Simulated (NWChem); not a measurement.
```json
[
 {"": "A", "SMILES": "[SiH]S", "formula": "SiH2S, singlet", "geometry optimised at": "PBE-D3(BJ)/def2-SVP"},
 {"": "B", "SMILES": "[CH3][Zr]([CH3])([NH2])[NH2]", "formula": "C2H10N2Zr", "geometry optimised at": "PBE-D3(BJ)/def2-SVP"},
 {"": "C", "SMILES": "C#C[SiH3]", "formula": "C2H4Si", "geometry optimised at": "PBE0/def2-SVP"},
 {"": "D", "SMILES": "[Pb]([I])[Br]", "formula": "PbIBr, singlet", "geometry optimised at": "PBE-D3(BJ)/def2-SVP"}
]
```

Rank by dipole moment, lowest first, as NWChem gives it at PW6B95/def2-SVP; def2 core potentials past Kr. Flexible species stand in one conformer each, which need not be the lowest.

C (0.40 D), A (0.80 D), B (1.61 D), D (4.22 D)
